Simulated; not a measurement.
**Molecular dynamics of CH$_{5}$F$_{2}$NSSi**

The input (input.yaml):

```yaml
crystal:
  periodic: [false, false, false]
  atoms:
    - { symbol: Si, position_ang: [-0.4519, 0.6052, 1.0385] }
    - { symbol: S, position_ang: [2.0451, 0.8392, 1.2895] }
    - { symbol: "N", position_ang: [0.0293, -0.3033, -0.2538] }
    - { symbol: C, position_ang: [-0.5942, -1.1093, -1.2771] }
    - { symbol: H, position_ang: [1.3408, -0.1646, -0.0233] }
    - { symbol: F, position_ang: [-1.1181, 0.1193, 2.4012] }
    - { symbol: F, position_ang: [-1.1061, 2.0593, 0.9732] }
    - { symbol: H, position_ang: [2.1038, 1.9119, 0.5098] }
    - { symbol: H, position_ang: [-0.6759, -2.153, -0.9629] }
    - { symbol: H, position_ang: [-1.591, -0.7405, -1.5175] }
    - { symbol: H, position_ang: [0.0182, -1.0641, -2.1774] }
magnetization:
  spin_polarized: true
basis:
  gaussian: { orbitals: STO-3G }
hamiltonian:
  xc: pbe0
md:
  timestep: 0.5
  n_steps: 150
  ensemble: nve
  temperature: 1000.0
  initial_velocities: maxwell_boltzmann
  seed: 373079
```

Run as:

```bash
$ dft run input.yaml --threads 1 --pin off --max-ram 2048MiB --backend cpu --events-out ev --progress --plain --runs-dir out
```

It starts from a rough guess of a transition structure, not a stationary point.

Output, in part (one step line in 3, the closing report, with atoms numbered from 0):

```
md step     0: t =     0.00 fs  T =  1000.0 K  F+E_penalty+E_count = -26417.66655517 eV  E_kin = 1.163340 eV  conserved = -26416.50321518 eV  (25 SCF iters)
md step     3: t =     1.50 fs  T =   994.7 K  F+E_penalty+E_count = -26417.65928324 eV  E_kin = 1.157221 eV  conserved = -26416.50206190 eV  (28 SCF iters)
md step     6: t =     3.00 fs  T =  1176.0 K  F+E_penalty+E_count = -26417.87230960 eV  E_kin = 1.368094 eV  conserved = -26416.50421539 eV  (28 SCF iters)
md step     9: t =     4.50 fs  T =  1253.0 K  F+E_penalty+E_count = -26417.97306008 eV  E_kin = 1.457635 eV  conserved = -26416.51542546 eV  (26 SCF iters)
md step    12: t =     6.00 fs  T =   745.0 K  F+E_penalty+E_count = -26417.35887342 eV  E_kin = 0.866733 eV  conserved = -26416.49214053 eV  (29 SCF iters)
md step    15: t =     7.50 fs  T =  1259.6 K  F+E_penalty+E_count = -26417.98170032 eV  E_kin = 1.465285 eV  conserved = -26416.51641515 eV  (29 SCF iters)
md step    18: t =     9.00 fs  T =  1370.5 K  F+E_penalty+E_count = -26418.10085552 eV  E_kin = 1.594326 eV  conserved = -26416.50652939 eV  (26 SCF iters)
md step    21: t =    10.50 fs  T =  1229.6 K  F+E_penalty+E_count = -26417.93337205 eV  E_kin = 1.430480 eV  conserved = -26416.50289244 eV  (29 SCF iters)
md step    24: t =    12.00 fs  T =  1359.5 K  F+E_penalty+E_count = -26418.08202897 eV  E_kin = 1.581580 eV  conserved = -26416.50044889 eV  (29 SCF iters)
md step    27: t =    13.50 fs  T =  1896.3 K  F+E_penalty+E_count = -26418.71818220 eV  E_kin = 2.206008 eV  conserved = -26416.51217399 eV  (28 SCF iters)
md step    30: t =    15.00 fs  T =  1741.9 K  F+E_penalty+E_count = -26418.53595501 eV  E_kin = 2.026424 eV  conserved = -26416.50953083 eV  (28 SCF iters)
md step    33: t =    16.50 fs  T =  1826.5 K  F+E_penalty+E_count = -26418.63686871 eV  E_kin = 2.124885 eV  conserved = -26416.51198410 eV  (27 SCF iters)
md step    36: t =    18.00 fs  T =  2054.4 K  F+E_penalty+E_count = -26418.90077426 eV  E_kin = 2.390015 eV  conserved = -26416.51075880 eV  (27 SCF iters)
md step    39: t =    19.50 fs  T =  1702.9 K  F+E_penalty+E_count = -26418.48205195 eV  E_kin = 1.981086 eV  conserved = -26416.50096605 eV  (29 SCF iters)
md step    42: t =    21.00 fs  T =  1771.4 K  F+E_penalty+E_count = -26418.56343841 eV  E_kin = 2.060722 eV  conserved = -26416.50271594 eV  (29 SCF iters)
md step    45: t =    22.50 fs  T =  2116.2 K  F+E_penalty+E_count = -26418.97068078 eV  E_kin = 2.461848 eV  conserved = -26416.50883309 eV  (28 SCF iters)
md step    48: t =    24.00 fs  T =  1997.2 K  F+E_penalty+E_count = -26418.83932097 eV  E_kin = 2.323480 eV  conserved = -26416.51584122 eV  (28 SCF iters)
md step    51: t =    25.50 fs  T =  1639.2 K  F+E_penalty+E_count = -26418.40366726 eV  E_kin = 1.907001 eV  conserved = -26416.49666655 eV  (28 SCF iters)
md step    54: t =    27.00 fs  T =  2022.3 K  F+E_penalty+E_count = -26418.87089648 eV  E_kin = 2.352667 eV  conserved = -26416.51822918 eV  (28 SCF iters)
md step    57: t =    28.50 fs  T =  1443.2 K  F+E_penalty+E_count = -26418.18092459 eV  E_kin = 1.678918 eV  conserved = -26416.50200639 eV  (29 SCF iters)
md step    60: t =    30.00 fs  T =  1064.8 K  F+E_penalty+E_count = -26417.73917755 eV  E_kin = 1.238679 eV  conserved = -26416.50049826 eV  (29 SCF iters)
md step    63: t =    31.50 fs  T =  1205.9 K  F+E_penalty+E_count = -26417.90573580 eV  E_kin = 1.402867 eV  conserved = -26416.50286910 eV  (30 SCF iters)
md step    66: t =    33.00 fs  T =  1516.7 K  F+E_penalty+E_count = -26418.27749636 eV  E_kin = 1.764476 eV  conserved = -26416.51302066 eV  (29 SCF iters)
md step    69: t =    34.50 fs  T =  1142.3 K  F+E_penalty+E_count = -26417.83256270 eV  E_kin = 1.328929 eV  conserved = -26416.50363391 eV  (28 SCF iters)
md step    72: t =    36.00 fs  T =  1318.1 K  F+E_penalty+E_count = -26418.04130494 eV  E_kin = 1.533402 eV  conserved = -26416.50790313 eV  (28 SCF iters)
md step    75: t =    37.50 fs  T =  1765.7 K  F+E_penalty+E_count = -26418.56706903 eV  E_kin = 2.054167 eV  conserved = -26416.51290217 eV  (28 SCF iters)
md step    78: t =    39.00 fs  T =  1475.8 K  F+E_penalty+E_count = -26418.21935079 eV  E_kin = 1.716893 eV  conserved = -26416.50245754 eV  (30 SCF iters)
md step    81: t =    40.50 fs  T =  1402.2 K  F+E_penalty+E_count = -26418.13245596 eV  E_kin = 1.631224 eV  conserved = -26416.50123234 eV  (29 SCF iters)
md step    84: t =    42.00 fs  T =  1757.7 K  F+E_penalty+E_count = -26418.54866687 eV  E_kin = 2.044838 eV  conserved = -26416.50382883 eV  (27 SCF iters)
md step    87: t =    43.50 fs  T =  2142.7 K  F+E_penalty+E_count = -26419.00888884 eV  E_kin = 2.492654 eV  conserved = -26416.51623447 eV  (28 SCF iters)
md step    90: t =    45.00 fs  T =  1828.6 K  F+E_penalty+E_count = -26418.62103801 eV  E_kin = 2.127311 eV  conserved = -26416.49372662 eV  (27 SCF iters)
md step    93: t =    46.50 fs  T =  2430.0 K  F+E_penalty+E_count = -26419.34420858 eV  E_kin = 2.826869 eV  conserved = -26416.51733970 eV  (27 SCF iters)
md step    96: t =    48.00 fs  T =  2589.9 K  F+E_penalty+E_count = -26419.52093240 eV  E_kin = 3.012895 eV  conserved = -26416.50803772 eV  (27 SCF iters)
md step    99: t =    49.50 fs  T =  2389.7 K  F+E_penalty+E_count = -26419.28220954 eV  E_kin = 2.780050 eV  conserved = -26416.50215963 eV  (27 SCF iters)
md step   102: t =    51.00 fs  T =  2534.1 K  F+E_penalty+E_count = -26419.45094938 eV  E_kin = 2.948057 eV  conserved = -26416.50289225 eV  (27 SCF iters)
md step   105: t =    52.50 fs  T =  2885.4 K  F+E_penalty+E_count = -26419.87086203 eV  E_kin = 3.356652 eV  conserved = -26416.51420994 eV  (26 SCF iters)
md step   108: t =    54.00 fs  T =  2404.1 K  F+E_penalty+E_count = -26419.30252425 eV  E_kin = 2.796749 eV  conserved = -26416.50577513 eV  (26 SCF iters)
md step   111: t =    55.50 fs  T =  2335.6 K  F+E_penalty+E_count = -26419.23216114 eV  E_kin = 2.717052 eV  conserved = -26416.51510888 eV  (26 SCF iters)
md step   114: t =    57.00 fs  T =  2152.2 K  F+E_penalty+E_count = -26419.01497192 eV  E_kin = 2.503790 eV  conserved = -26416.51118197 eV  (25 SCF iters)
md step   117: t =    58.50 fs  T =  1390.8 K  F+E_penalty+E_count = -26418.11607011 eV  E_kin = 1.618013 eV  conserved = -26416.49805693 eV  (27 SCF iters)
md step   120: t =    60.00 fs  T =  1434.6 K  F+E_penalty+E_count = -26418.17003443 eV  E_kin = 1.668942 eV  conserved = -26416.50109215 eV  (28 SCF iters)
md step   123: t =    61.50 fs  T =  1940.3 K  F+E_penalty+E_count = -26418.77399661 eV  E_kin = 2.257205 eV  conserved = -26416.51679128 eV  (28 SCF iters)
md step   126: t =    63.00 fs  T =  1535.8 K  F+E_penalty+E_count = -26418.28572339 eV  E_kin = 1.786703 eV  conserved = -26416.49902031 eV  (28 SCF iters)
md step   129: t =    64.50 fs  T =  1915.5 K  F+E_penalty+E_count = -26418.74414671 eV  E_kin = 2.228321 eV  conserved = -26416.51582566 eV  (28 SCF iters)
md step   132: t =    66.00 fs  T =  2195.9 K  F+E_penalty+E_count = -26419.06586109 eV  E_kin = 2.554617 eV  conserved = -26416.51124443 eV  (27 SCF iters)
md step   135: t =    67.50 fs  T =  1789.9 K  F+E_penalty+E_count = -26418.58370142 eV  E_kin = 2.082284 eV  conserved = -26416.50141730 eV  (28 SCF iters)
md step   138: t =    69.00 fs  T =  1818.4 K  F+E_penalty+E_count = -26418.61487970 eV  E_kin = 2.115472 eV  conserved = -26416.49940815 eV  (28 SCF iters)
md step   141: t =    70.50 fs  T =  2428.1 K  F+E_penalty+E_count = -26419.33605742 eV  E_kin = 2.824687 eV  conserved = -26416.51137030 eV  (28 SCF iters)
md step   144: t =    72.00 fs  T =  2450.0 K  F+E_penalty+E_count = -26419.36087163 eV  E_kin = 2.850226 eV  conserved = -26416.51064576 eV  (28 SCF iters)
md step   147: t =    73.50 fs  T =  2244.7 K  F+E_penalty+E_count = -26419.11272362 eV  E_kin = 2.611371 eV  conserved = -26416.50135264 eV  (28 SCF iters)
md step   150: t =    75.00 fs  T =  2429.1 K  F+E_penalty+E_count = -26419.33760371 eV  E_kin = 2.825892 eV  conserved = -26416.51171197 eV  (26 SCF iters)
Total energy: -26419.33761986 eV, -970.8927498597 hartree
Atom 0 at    -0.073399     0.634306     0.962466 Å, force     1.352637    -1.754364    -1.851737 eV/Å
Atom 1 at     1.875592     1.241945     1.692254 Å, force     0.496505    -1.129709    -1.340855 eV/Å
Atom 2 at     0.059989    -0.711820    -0.477602 Å, force    -1.157738     2.764497    -1.597281 eV/Å
Atom 3 at    -1.415962    -0.903502    -0.857444 Å, force    -2.251363    -1.209656     3.065078 eV/Å
Atom 4 at     0.340771    -0.303479    -1.464293 Å, force     0.805297     0.065108     1.810464 eV/Å
Atom 5 at    -0.926533    -0.406422     1.917009 Å, force     0.087402     1.001433     0.201002 eV/Å
Atom 6 at    -0.874551     2.061464     0.746483 Å, force    -0.159928    -0.836391     0.021760 eV/Å
Atom 7 at     2.670416     0.565697     0.720809 Å, force    -1.399919     0.777905     1.269193 eV/Å
Atom 8 at    -1.920764    -0.996453     0.186098 Å, force     0.457441    -0.240706    -1.966329 eV/Å
Atom 9 at    -2.047022    -0.146808    -1.393890 Å, force     1.199736     0.247639     0.087474 eV/Å
Atom 10 at    -1.611375    -1.857438    -1.403043 Å, force     0.569932     0.314242     0.301232 eV/Å
Dipole moment:    -0.046899     0.182569    -0.244498 e Å
```

All steps were run. The conserved energy stayed within 1.9 meV per atom of its start (net change -0.77 meV per atom), so the integration is sound. The kinetic energy rose, since the run started high on the potential surface and went downhill. A run of 0.075 ps of so small a system gives no equilibrium averages. The orbitals were unrestricted but ended closed-shell. Limits of this set-up: minimal basis.

The planned step would form S2–H5 and break Si1–S2, N3–H5. These pairs go: S2–H5 1.80 → 3.84 Å, Si1–S2 2.52 → 2.17 Å, N3–H5 1.34 → 1.10 Å. In the last frame they stand as before the step (other bonds may differ from the relaxed reactants and products). It ends as one piece, CH5F2NSSi. Pairs count as bonded within 1.25 times the sum of covalent radii (0.12 Å more for H–H).

Last frame:

```xyz
11
Properties=species:S:1:pos:R:3
Si -0.073 0.634 0.963
S 1.876 1.242 1.692
N 0.060 -0.712 -0.478
C -1.416 -0.903 -0.857
H 0.341 -0.303 -1.464
F -0.926 -0.406 1.917
F -0.875 2.062 0.747
H 2.670 0.566 0.721
H -1.921 -0.997 0.186
H -2.047 -0.147 -1.394
H -1.611 -1.857 -1.403
```

The run took 8.1 min on 1 thread of Intel(R) Xeon(R) Platinum 8488C (Sapphire Rapids), with other jobs on the host, peak memory 0.18 GiB.
